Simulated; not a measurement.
Consider the formal exchange of groups at a Te–B bond: `C[Te]B(O)O` + `[CH3][ZnH]` → `[CH3][Zn][Te]C` + `OBO`.

Program: an electronic-structure code. Geometries: PBE0-D4/def2-TZVP. ΔE: electronic, gas phase. CCSD(T)/CBS is the MP2 limit (def2-TZVPP, def2-QZVPP) plus CCSD(T) − MP2 in def2-TZVPP, frozen cores. This one scheme is used for every species. DFT in def2-TZVPP. B3LYP here is the variant with VWN-RPA as its local correlation; programs differ in this. def2 core potentials past Kr. For Te outer-core shells are correlated without core-valence functions, which leaves a few kJ/mol of doubt a bond. Scalar relativity is left out up to krypton. Each species was taken in one conformer, which may not be the lowest.

Q: Is it downhill or uphill in electronic energy at CCSD(T)/CBS, and by how much? (Best estimate.)

A: the program gave: Downhill: ΔE = -85.5 kJ/mol.

Q: What do these levels give: r2SCAN-D4, PBE, r2SCAN, PBE0, B3LYP, HF/def2-TZVPP, SCS-MP2/def2-TZVPP, CCSD/def2-TZVPP, HF/def2-QZVPP, MP2/def2-QZVPP, HF/CBS(def2), MP2/CBS(def2)? (An estimate is asked.)

A: Computed: r2SCAN-D4 -76.1, PBE -77.8, r2SCAN -76.9, PBE0 -82.4, B3LYP -87.4, HF/def2-TZVPP -102.8, SCS-MP2/def2-TZVPP -78.9, CCSD/def2-TZVPP -78.8, HF/def2-QZVPP -103.4, MP2/def2-QZVPP -83.2, HF/CBS(def2) -103.5, MP2/CBS(def2) -87.3 kJ/mol.

Largest T1 diagnostic among the species: 0.014.

In def2-TZVPP, CCSD(T) changes the Hartree–Fock value by +27.4 kJ/mol (the triples alone add +3.4 kJ/mol) and MP2 changes it by +25.7 kJ/mol. From PBE to PBE0 (25 % exact exchange), in def2-TZVPP and without D4, ΔE moves by −4.6 kJ/mol.

Wall times of runs on species here (6 to 10 atoms): PBE0-D4/def2-TZVPP single point (4 runs), 1 to 4.9 s each on 2 to 4 threads; MP2/def2-QZVPP single point, 23 s on 4 threads; PBE0-D4/def2-TZVP relaxation (4 runs), 3.7 s to 1.9 min each on 2 to 4 threads; CCSD(T)/def2-TZVPP single point (2 runs), 19 s to 4.8 min each on 2 to 4 threads. They ran on various AMD EPYC, Arm Neoverse and Intel Xeon processors (where recorded). Some hosts were shared, and the program was a development build.
